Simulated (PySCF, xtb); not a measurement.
C₄H₅, SMILES C=[C]C=C, multiplicity 2. The values are those of a single conformer.

Harmonic wavenumbers (cm⁻¹) from GFN2-xTB run with xtb 6.7.1 at its own minimum, in rising order: 191, 196, 442, 516, 527, 722, 849, 904, 928, 945, 1085, 1246, 1333, 1401, 1466, 1965, 2989, 3008, 3009, 3123, 3160.

**Question.** What does PBE-D3(BJ)/def2-SVP (PySCF 2.14.0) give at its own minimum? (The exact figures need the calculation; the answer reports its results.)

**Answer.** 203, 204, 466, 511, 550, 717, 825, 887, 897, 917, 1048, 1181, 1310, 1377, 1445, 1897, 3005, 3048, 3075, 3093, 3206. Paired by order, the mean absolute difference is 29 cm⁻¹ and the zero-point energies are 42.9 and 42.7 kcal/mol.
